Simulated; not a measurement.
The same path of F3HHfO + H2 (8 atoms, charge 0, multiplicity 1) was run twice with different band settings. Lost on the way: H7–H8. Made: Hf1–H7, O2–H8.

Theory: RKS PBE0-D4/def2-SVP.

Relaxed end points:

```xyz
8
Properties=species:S:1:pos:R:3
Hf -0.144 0.114 0.071
O -0.449 0.183 1.955
H -0.633 0.260 2.888
F 1.707 0.350 -0.361
F -1.079 1.574 -0.726
F -0.850 -1.484 -0.717
H 1.353 -2.290 0.902
H 1.154 -1.975 1.566
```

```xyz
8
Properties=species:S:1:pos:R:3
Hf 0.367 -0.215 -0.149
O -0.379 -0.457 2.049
H -1.059 -1.136 2.153
F 0.981 -0.289 -1.952
F 0.349 1.655 0.256
F -1.225 -1.308 -0.239
H 1.834 -1.036 0.632
H 0.192 -0.483 2.827
```

Common settings: movable images 5; climbing image yes; spring 5.0 eV/Å²; optimiser quadratic models (default); start path through a guess of the saddle point; iteration limit 60; end points relaxed.

| run | force threshold |
| --- | --- |
| 1 | 0.05 eV/Å |
| 2 | 0.5 eV/Å |

Task: What does each run give, and how far can it be trusted?

Result: Run 1: converged after 24 iterations, highest image 1.214 eV above the first end. A vibrational analysis at the climbing image gives one clearly imaginary mode, 1045i cm⁻¹: a first-order saddle point.
Run 2: converged after 10 iterations, highest image 1.242 eV above the first end. The threshold of 0.5 eV/Å is loose, so the images may lie well off the minimum-energy path. The order of the stationary point at the top wasn't checked.
The orbitals stay closed-shell, which can raise the energy where a bond breaks towards radicals; this wasn't checked here.

Wall time of the runs: PBE0-D4/def2-SVP relaxation (2 runs, 8 atoms), 34 to 57 s each; PBE0-D4/def2-SVP vibrational analysis, 1.7 min; PBE0-D4/def2-SVP path search (2 runs, 8 atoms), 2.8 to 6.3 min each. They ran on 2 threads of Arm Neoverse V1. Launch command: `dft run input.yaml --threads 2 --pin off --max-ram 3072MiB --backend cpu --events-out ev --progress --plain --runs-dir out`. Each time covers all that its run computed. The hosts were shared with other jobs. The program was a development build.
